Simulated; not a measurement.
Isolated molecules relaxed with PBE0-D4/def2-TZVP; ΔE leaves out vibrations. CCSD(T)/CBS adds triple-zeta CCSD(T) − MP2 to the extrapolated MP2 energy (def2 sets, frozen cores). This one scheme is used for every species. Functionals use def2-TZVPP. B3LYP here is the variant with VWN-RPA as its local correlation; programs differ in this. For Ga outer-core shells are correlated without core-valence functions, which leaves a few kJ/mol of doubt a bond. Scalar relativity is left out up to krypton. One conformer a species, not always the lowest.

`C=N[CH2][GaH][OH]` + NH₃ → `N[CH2][GaH][OH]` + `C=N`  (substitution at a C–N bond)

Question: Is it downhill or uphill in electronic energy at CCSD(T)/CBS, and by how much? (Estimate.)

Answer: Computed: Uphill: ΔE = +49.8 kJ/mol.

Question: What do these levels give: r2SCAN-D4, B3LYP-D4, ωB97X-V, HF/def2-TZVPP, MP2/CBS(def2), CCSD/CBS(def2)? (Best estimate.)

Answer: Computed: r2SCAN-D4 52.5, B3LYP-D4 49.2, ωB97X-V 46.4, HF/def2-TZVPP 39.3, MP2/CBS(def2) 55.7, CCSD/CBS(def2) 47.6 kJ/mol.

Largest T1 diagnostic among the species: 0.014.

The D4 term adds +5.2 kJ/mol with B3LYP and +3.0 kJ/mol with PBE0; it sums over pairs of atoms, weighted by their polarisabilities, and B3LYP, whose exchange is more repulsive, gets the larger term. In def2-TZVPP, CCSD(T) changes the Hartree–Fock value by +9.5 kJ/mol (the triples alone add +2.1 kJ/mol) and MP2 changes it by +15.4 kJ/mol.

Wall times of runs on species here (4 to 11 atoms): PBE0-D4/def2-TZVPP single point (4 runs), 0.46 to 3.7 s each; CCSD(T)/def2-TZVPP single point (4 runs), 1.6 s to 4.7 min each. They ran on 2 to 4 threads of various AMD EPYC and Arm Neoverse processors (where recorded). Some hosts were shared, so the times are rough. The program was a development build.
